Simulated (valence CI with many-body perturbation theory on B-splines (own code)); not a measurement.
# E1 line list for Es18+

Level of theory: valence CI with perturbative core correlation (CI+MBPT): three valence electrons over a frozen Dirac-Fock core [Xe] 4f14 5d10, radial functions for each j: 7 s, 7 p, 7 d, 7 f, 4 g, 2 h, with the one-electron correlation potential Σ1, the two-electron term Σ2, the three-electron term Σ3, Breit, model QED; selected CI, second order for the rest, scaled by the run's own slope (own B-spline code, finite nucleus).

No measured spectrum was set against this ion. As an estimate, terms of the open shell hold to a few per cent of their energy, and close levels can change places; configurations with another count of f electrons can be misplaced by thousands of cm⁻¹.

Lines 151 to 200 of 535 in falling wavelength, among levels below 866610 cm⁻¹, chosen from the strongest by gf and those to the six lowest levels. Wavelengths and rates use the calculated energies, so an error of 4000 cm⁻¹ moves a line at 37.37 nm by 1.5 % and its rate by three times that or more. Electric multipoles are in the length gauge, E1 and E2 with the static RPA response of the core. Weak lines are less certain than strong ones. Lines between different terms over intervals too small for the method are left out, as are lines whose strength nearly cancels. Where a level lies close to another of its J and parity, the split of strength between their lines is uncertain. The highest levels of a list are the least certain.

Levels are named by their leading jj configuration (3d3/2^4 stands for four electrons in 3d with j = 3/2), which in mixed levels can hold well under half, so a name can repeat and another be missing. Letters in brackets count levels of one name in rising energy.

```
λ vac (nm)                           Upper                        Lower   A (s⁻¹)  S (a.u.) with core polarisation  S without
     37.37   (5f5/2 6p1/2 6p3/2) J=3/2 [a]   (5f5/2 6s 6p3/2) J=3/2 [a]  2.91e+09                         3.00e-01   4.47e-01
     37.29       (5f7/2^2 6p3/2) J=9/2 [c]       (5f5/2 6s 6p3/2) J=9/2  1.25e+09                         3.21e-01   4.77e-01
     37.21       (5f5/2 5f7/2^2) J=9/2 [c]           (5f5/2^2 6s) J=7/2  5.62e+07                         1.43e-02   2.09e-02
     37.18   (5f5/2 6p1/2 6p3/2) J=7/2 [a]   (5f5/2 6s 6p3/2) J=7/2 [a]  2.43e+09                         4.94e-01   7.36e-01
     37.16       (5f5/2 5f7/2^2) J=5/2 [b]           (5f5/2^2 6s) J=3/2  2.57e+08                         3.91e-02   5.73e-02
     37.15  (5f5/2 5f7/2 6p1/2) J=11/2 [b]  (5f5/2 5f7/2 6s) J=11/2 [b]  6.89e+08                         2.09e-01   3.10e-01
     37.15           (5f7/2^2 6p1/2) J=5/2   (5f5/2 6s 6p1/2) J=5/2 [b]  7.64e+08                         1.16e-01   1.70e-01
     37.05           (5f5/2^2 6p1/2) J=3/2           (5f5/2^2 6s) J=3/2  7.79e+08                         7.82e-02   1.15e-01
     37.00           (5f5/2 6p1/2^2) J=5/2           (5f7/2^2 6s) J=5/2  1.77e+09                         2.65e-01   3.93e-01
     36.94       (5f5/2 5f7/2^2) J=7/2 [b]           (5f5/2^2 6s) J=7/2  5.14e+07                         1.02e-02   1.50e-02
     36.93           (5f7/2^2 6p3/2) J=3/2       (5f5/2 6s 6p3/2) J=1/2  1.32e+09                         1.31e-01   1.95e-01
     36.84   (5f7/2 6p1/2 6p3/2) J=7/2 [a]   (5f7/2 6s 6p3/2) J=7/2 [a]  1.96e+09                         3.87e-01   5.77e-01
     36.82   (5f7/2 6p1/2 6p3/2) J=5/2 [a]   (5f5/2 6s 6p3/2) J=5/2 [b]  1.14e+09                         1.68e-01   2.51e-01
     36.80      (6s 6p1/2 6p3/2) J=3/2 [b]           (6s^2 6p3/2) J=3/2  3.98e+09                         3.92e-01   5.81e-01
     36.79   (5f7/2 6p1/2 6p3/2) J=9/2 [a]      (5f7/2 6s 6p3/2) J=11/2  5.95e+09                         1.46e+00   2.19e+00
     36.79   (5f7/2 6p1/2 6p3/2) J=5/2 [a]   (5f7/2 6s 6p3/2) J=7/2 [a]  4.25e+09                         6.27e-01   9.38e-01
     36.79          (6s 6p1/2 6p3/2) J=1/2           (6s^2 6p3/2) J=3/2  4.66e+09                         2.29e-01   3.45e-01
     36.77   (5f5/2 5f7/2 6p1/2) J=3/2 [b]   (5f5/2 5f7/2 6s) J=3/2 [a]  1.21e+09                         1.19e-01   1.75e-01
     36.76                 (5f7/2^3) J=9/2           (5f5/2^2 6s) J=9/2  5.91e+07                         1.45e-02   2.14e-02
     36.66   (5f5/2 5f7/2 6p1/2) J=7/2 [c]   (5f5/2 5f7/2 6s) J=9/2 [a]  1.35e+09                         2.63e-01   3.89e-01
     36.64   (5f5/2 6p1/2 6p3/2) J=3/2 [a]   (5f5/2 6s 6p3/2) J=5/2 [a]  2.21e+09                         2.14e-01   3.20e-01
     36.59   (5f7/2 6p1/2 6p3/2) J=7/2 [b]   (5f7/2 6s 6p3/2) J=9/2 [a]  1.25e+09                         2.42e-01   3.62e-01
     36.58           (5f7/2 6p1/2^2) J=7/2   (5f7/2 6s 6p1/2) J=7/2 [b]  6.29e+09                         1.22e+00   1.80e+00
     36.53   (5f5/2 6p1/2 6p3/2) J=5/2 [b]   (5f5/2 6s 6p3/2) J=3/2 [a]  1.55e+09                         2.24e-01   3.34e-01
     36.46   (5f5/2 5f7/2 6p1/2) J=9/2 [a]           (5f5/2^2 6s) J=9/2  2.22e+08                         5.30e-02   7.84e-02
     36.45          (5f7/2 6s 6p1/2) J=5/2           (5f5/2 6s^2) J=5/2  2.92e+08                         4.19e-02   6.28e-02
     36.44  (5f5/2 5f7/2 6p1/2) J=11/2 [a]           (5f5/2^2 6s) J=9/2  9.23e+08                         2.65e-01   3.88e-01
     36.41       (5f5/2 5f7/2^2) J=9/2 [d]  (5f5/2 5f7/2 6s) J=11/2 [a]  6.94e+08                         1.65e-01   2.44e-01
     36.39      (5f5/2 5f7/2 6p1/2) J=13/2  (5f5/2 5f7/2 6s) J=11/2 [a]  4.94e+08                         1.64e-01   2.41e-01
     36.32       (5f5/2 6p1/2 6p3/2) J=9/2       (5f5/2 6s 6p3/2) J=9/2  2.27e+09                         5.37e-01   7.98e-01
     36.30   (5f7/2 6p1/2 6p3/2) J=9/2 [b]   (5f7/2 6s 6p3/2) J=9/2 [a]  2.66e+09                         6.28e-01   9.37e-01
     36.24           (5f7/2 6p1/2^2) J=7/2       (5f7/2 6s 6p1/2) J=5/2  3.56e+09                         6.70e-01   9.93e-01
     36.20   (5f5/2 5f7/2 6p1/2) J=7/2 [a]           (5f5/2^2 6s) J=9/2  1.79e+07                         3.35e-03   5.01e-03
     36.13           (5f5/2 6p1/2^2) J=5/2       (5f5/2 6s 6p1/2) J=3/2  2.44e+09                         3.41e-01   5.05e-01
     36.11      (5f7/2 6s 6p1/2) J=7/2 [b]           (5f5/2 6s^2) J=5/2  2.51e+08                         4.66e-02   6.91e-02
     36.10   (5f5/2 6p1/2 6p3/2) J=7/2 [b]       (5f5/2 6s 6p3/2) J=9/2  5.07e+09                         9.43e-01   1.41e+00
     36.09   (5f7/2 6p1/2 6p3/2) J=7/2 [b]   (5f5/2 6s 6p3/2) J=5/2 [b]  1.46e+09                         2.71e-01   4.05e-01
     36.06   (5f7/2 6p1/2 6p3/2) J=7/2 [b]   (5f7/2 6s 6p3/2) J=7/2 [a]  1.18e+09                         2.19e-01   3.28e-01
     35.94   (5f7/2 6p1/2 6p3/2) J=5/2 [b]       (5f7/2 6s 6p3/2) J=3/2  2.58e+09                         3.55e-01   5.29e-01
     35.94           (5f5/2 6p1/2^2) J=5/2   (5f5/2 6s 6p1/2) J=5/2 [b]  2.50e+09                         3.44e-01   5.10e-01
     35.78   (5f7/2 6p1/2 6p3/2) J=9/2 [b]   (5f7/2 6s 6p3/2) J=7/2 [a]  1.17e+09                         2.64e-01   3.87e-01
     35.68           (5f7/2 6p1/2^2) J=7/2       (5f7/2 6s 6p1/2) J=9/2  8.17e+09                         1.47e+00   2.18e+00
     35.64   (5f5/2 6p1/2 6p3/2) J=5/2 [b]   (5f5/2 6s 6p3/2) J=7/2 [a]  1.43e+09                         1.92e-01   2.85e-01
     35.50   (5f7/2 6p1/2 6p3/2) J=9/2 [b]      (5f7/2 6s 6p3/2) J=11/2  5.18e+08                         1.14e-01   1.70e-01
     35.49   (5f5/2 5f7/2 6p1/2) J=5/2 [b]   (5f5/2 5f7/2 6s) J=7/2 [a]  9.87e+08                         1.31e-01   1.93e-01
     35.39           (5f7/2^2 6p1/2) J=9/2   (5f5/2 5f7/2 6s) J=7/2 [b]  6.22e+08                         1.36e-01   2.00e-01
     35.39      (5f7/2 6p1/2 6p3/2) J=11/2      (5f7/2 6s 6p3/2) J=11/2  4.93e+09                         1.29e+00   1.92e+00
     35.35           (6p1/2^2 6p3/2) J=3/2       (6s 6p1/2 6p3/2) J=5/2  8.21e+09                         7.16e-01   1.08e+00
     35.33   (5f5/2 6p1/2 6p3/2) J=3/2 [b]       (5f5/2 6s 6p3/2) J=1/2  1.37e+09                         1.19e-01   1.77e-01
     35.31           (5f5/2 6p1/2^2) J=5/2       (5f5/2 6s 6p1/2) J=7/2  5.10e+09                         6.65e-01   9.89e-01
```

The run behind this took 2.2 min on one thread of Intel Xeon at 2.3 GHz. The host was shared, so the time is rough.
